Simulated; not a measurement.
Q: Valence configurations of Db I (all share [Rn]). Calculated with a radial shooting solver on a logarithmic mesh with Libxc functionals: scalar-relativistic Kohn-Sham, PBE, spin-polarised, spherical densities, point nucleus; open shells are filled with parallel spins first (spin-orbit coupling, left out, can overturn this in heavy ions). Order these by energy: 5f14 6d3 7s1.5 7p0.5; 5f14 6d1 7s2 7p2; 5f14 6d4 7s1; 5f13 6d2.5 7s2 7p1.5; 5f13.5 6d3.5 7s2; 5f14 6d3 7s1 7p1; 5f14 6d3 7s2; 5f13 6d2.5 7p3.5; 5f13 6d3 7s2 7p1; 5f14 6d5.

A: From the lowest, in eV above it: 5f14 6d3 7s2 0.000; 5f14 6d4 7s1 1.662; 5f14 6d3 7s1.5 7p0.5 1.988; 5f14 6d3 7s1 7p1 3.865; 5f14 6d5 5.427; 5f14 6d1 7s2 7p2 6.195; 5f13.5 6d3.5 7s2 10.293; 5f13 6d3 7s2 7p1 25.187; 5f13 6d2.5 7s2 7p1.5 27.501; 5f13 6d2.5 7p3.5 40.939. NIST lists [Rn] 5f14 6d3 7s2 as the ground configuration; this level of theory agrees among the configurations tried. The energies are those of spherical high-spin densities, not of single terms.

Timing: 10 timed runs behind this took 0.31 to 0.4 s of wall time each (median 0.34 s), on one thread (processor not recorded).
